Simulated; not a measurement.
Fractional charge and spin in the 7s shell of livermorium: the spin-up occupation runs from 0 to 1 and the spin-down occupation from 0 to 1; the fullest corner is Lv, [Rn] 5f14 6d10 7p(up 2, down 2) 7s(up 1, down 1). Method: scalar-relativistic Kohn-Sham, PBE, spin-polarised, spherical densities, point nucleus; computed with a radial shooting solver on a logarithmic mesh with Libxc functionals. Energy (eV) minus the two flat planes that join the four corners (they meet along the diagonal where the two added fractions sum to one electron); zero is where a piecewise linear energy would lie.

| down \ up | 0 | 0.5 | 1 |
|---|---|---|---|
| 0 | 0.000 | -1.233 | 0.000 |
| 0.5 | -1.233 | 0.177 | -1.115 |
| 1 | 0.000 | -1.115 | 0.000 |

Corners above the fullest one (they belong to Lv+ and the next ion): (up 1, down 0) 26.372 eV, (up 0, down 1) 26.372 eV, (up 0, down 0) 62.868 eV. With half an added electron in each spin the energy lies 0.177 eV from the planes, and with half an added electron in spin up alone -1.233 eV. The planes are only a guide here: the flat-plane condition holds for ground states with one frontier orbital, while this shell lies below other occupied shells, so the corners above the fullest one are inner-hole states and not the ground states of those ions.

Time and hardware: 6 timed runs behind this took 0.55 to 5.6 s of wall time each (median 0.56 s), on one thread (processor not recorded).
